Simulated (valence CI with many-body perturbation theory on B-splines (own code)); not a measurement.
Results of a calculation; reference values are marked as such.
**At3+: input, log and results**

Level of theory: relativistic CI+MBPT: four valence electrons over a frozen Dirac-Fock core [Xe] 4f14 5d10, a basis of 5 s, 5 p, 3 d, 2 f functions for each j, with the one-electron correlation potential Σ1 (screened to all orders), the two-electron term Σ2, the three-electron term Σ3, Breit, model QED; selected single and double excitations, second order for the rest, scaled by the run's own slope (own B-spline code, finite nucleus).

Command, and the settings that its task file holds:

```sh
python run_cv.py task.json out
```

```
atom At  Z=85  mass_number=210  rms_radius_fm=5.5391
core [Xe] 4f14 5d10
valence 6s2 6p2
avg = 1
basis = S
breit = 1
cap = 10000
capref = 1200
cscale = 1
de = 0.0
dress = 0
eps = 2e-08
extrap = 1
h = 0.27
hh = 1
l2 = 3
lcore = 6
maxit = 60
n2 = 5
natural = 0
nlev = 21
nno = [2, 2, 1, 1, 0]
nroot = 26
nsp = [3, 3, 2, 1, 0]
pt2 = 1
qed = 1
rpa = 1
s1 = 1
s2 = 1
s3 = 1
screen = 1
tol = 2e-05
whole = 1
```

It took 2.2 min on 1 thread of Arm Neoverse N1, with other jobs on the host.

Log. The first blocks belong to the next ion, which gives the ionisation energy. Fields: 2J, parity (1 odd), roots, reference size, generating configurations, candidates as configurations/state functions, variational space P, stored matrix elements, Davidson steps; e2 is the range of second-order energies in hartree. The first line gives the box (bohr), its intervals, the orbitals and the steps of their self-consistent field. Window is the range of levels sought, series limit the energy at which the first omitted orbital would enter, core excitation an estimate of the first excitation out of the core, left out the lowest levels not solved, and shifts from estimates the range by which levels moved from their first estimate, all in cm⁻¹.

```
rmax 17.7 intervals 63 orbitals 25 references ['6s2 6p2', '6s 6p3', '6s2 6p 6d'] scf 8 t 2.7
2J=1 par=1 roots 2 ref 34 generators 10 cand 646/893 P 327/471 nnz 0 it 0
2J=1 par=1 roots 2 ref 34 generators 22 cand 691/945 P 494/720 nnz 0 it 0
   second order: generators 51 cand 635/857 e2 -0.00000 -0.00000
reference levels 258, estimated 87, window 176472 1/cm; series limit 235544, core excitation 291377
2J=0 par=0 roots 4 ref 16 generators 26 cand 2254/3476 P 1176/1756 nnz 0 it 4
2J=0 par=0 roots 4 ref 16 generators 54 cand 3886/6671 P 1680/2641 nnz 4.9e+05 it 5
   second order: generators 126 cand 4769/8153 e2 -0.00001 -0.00001
2J=2 par=0 roots 4 ref 30 generators 27 cand 2504/9338 P 1148/3540 nnz 1.3e+06 it 4
2J=2 par=0 roots 4 ref 30 generators 61 cand 4240/16597 P 1592/5097 nnz 2.3e+06 it 5
   second order: generators 144 cand 5405/21937 e2 -0.00003 -0.00001
2J=4 par=0 roots 4 ref 34 generators 25 cand 2715/13356 P 979/3546 nnz 1.4e+06 it 4
2J=4 par=0 roots 4 ref 34 generators 54 cand 4473/23545 P 1471/5943 nnz 3.4e+06 it 5
   second order: generators 127 cand 5693/31219 e2 -0.00003 -0.00002
2J=4 par=1 roots 9 ref 40 generators 41 cand 3388/16980 P 941/3553 nnz 1.5e+06 it 6
2J=4 par=1 roots 9 ref 40 generators 89 cand 5031/26568 P 1790/7482 nnz 5e+06 it 10
   second order: generators 192 cand 5638/30249 e2 -0.00003 -0.00001
2J=2 par=1 roots 8 ref 35 generators 45 cand 3498/13616 P 1168/3545 nnz 1.3e+06 it 9
2J=2 par=1 roots 8 ref 35 generators 95 cand 4934/19666 P 1954/6455 nnz 3.4e+06 it 10
   second order: generators 206 cand 5321/21931 e2 -0.00003 -0.00001
2J=6 par=1 roots 4 ref 30 generators 29 cand 2924/16562 P 893/3536 nnz 1.5e+06 it 6
2J=6 par=1 roots 4 ref 30 generators 57 cand 4313/24324 P 1476/6379 nnz 4.1e+06 it 8
   second order: generators 127 cand 5016/29238 e2 -0.00004 -0.00002
2J=0 par=1 roots 4 ref 13 generators 24 cand 2545/4093 P 1178/1796 nnz 0 it 4
2J=0 par=1 roots 4 ref 13 generators 59 cand 4051/6904 P 1730/2682 nnz 5.4e+05 it 5
   second order: generators 136 cand 4688/7962 e2 -0.00001 -0.00001
2J=8 par=1 roots 2 ref 17 generators 18 cand 2709/13368 P 518/1997 nnz 0 it 5
2J=8 par=1 roots 2 ref 17 generators 36 cand 3734/19217 P 925/3827 nnz 1.7e+06 it 6
   second order: generators 72 cand 4553/24697 e2 -0.00003 -0.00002
2J=6 par=0 roots 3 ref 21 generators 22 cand 2351/13569 P 833/3527 nnz 1.5e+06 it 4
2J=6 par=0 roots 3 ref 21 generators 43 cand 3587/21096 P 1287/5999 nnz 3.7e+06 it 6
   second order: generators 115 cand 5089/28551 e2 -0.00004 -0.00002
2J=8 par=0 roots 2 ref 10 generators 19 cand 2092/12075 P 864/3397 nnz 1.5e+06 it 4
2J=8 par=0 roots 2 ref 10 generators 39 cand 3337/18791 P 1165/4965 nnz 2.8e+06 it 5
   second order: generators 85 cand 4434/24089 e2 -0.00003 -0.00002
left out: unestimated 245426, estimated 211140, shifts from estimates -13 to 0
operators 13.3
```

The Davidson iterations converged. The settings are bad on purpose, so the numbers may not be properties of the ion.

No measured levels were compared; by estimate levels hold to about 250 cm⁻¹ or 0.2 % of their energy and the worst to 1 %, as in measured heavy ions of charge 2 to 7; those with d or f electrons hold less well.

```
Valence energy                            : -9.233931 hartree
Ionisation energy                         : 39.679 eV (NIST: 39.65 eV (semi-empirical))
Reference configurations for the orbitals : 6s2 6p2, 6s 6p3, 6s2 6p 6d
Radial orbitals                           : 25
Box radius                                : 17.7 bohr
Largest variational space                 : 7482
Lowest levels                             : (6s^2 6p1/2^2) J=0 0.000, (6s^2 6p1/2 6p3/2) J=1 3.268, (6s^2 6p1/2 6p3/2) J=2 3.929, (6s^2 6p3/2^2) J=2 7.770, (6s^2 6p3/2^2) J=0 9.480, (6s 6p1/2^2 6p3/2) J=2 13.957, (6s 6p1/2^2 6p3/2) J=1 15.976, (6s 6p1/2 6p3/2^2) J=2 [a] 16.953, (6s^2 6p1/2 6d3/2) J=2 17.164, (6s^2 6p1/2 6d5/2) J=3 17.808, (6s^2 6p1/2 7s) J=0 18.008, (6s^2 6p1/2 7s) J=1 18.103, (6s^2 6p1/2 6d3/2) J=1 19.043, (6s^2 6p1/2 6d5/2) J=2 19.115 eV
```

Levels are named by their leading jj configuration (3d3/2^4 stands for four electrons in 3d with j = 3/2), which in mixed levels can hold well under half, so a name can repeat and another be missing. Letters in brackets count levels of one name in rising energy.
